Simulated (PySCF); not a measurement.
ClCrO$_{2}$, charge +2, doublet, geometry from GFN2-xTB of the parent state (such geometries of metal compounds can be far from the true shape) (the multiplicity is a formal guess).

PySCF was given this input:
```python
from pyscf import gto, scf

mol = gto.M(
    atom='''
Cr    0.30551309   -0.01734383    0.39439997
O     1.49897309   -0.68849015   -0.32476441
O    -0.54284806   -0.99267836    1.24350979
Cl   -0.88125379    0.81562353   -0.98915073
''',
    basis='sto-3g',
    charge=2,
    spin=1,
    verbose=5,
)

mf = scf.ROHF(mol)
mf.kernel()
mf.analyze()
```

**Question.** What is the computed total energy (HF/STO-3G)?

**Answer.** -1633.7319 Eh

**Question.** Give the nuclear repulsion energy at the level HF/STO-3G.

**Answer.** 301.9355 Eh

**Question.** Estimate the number of basis functions that HF/STO-3G returns for this input.

**Answer.** 37

These values belong to the state on which the SCF converged, which isn't shown to be the lowest.
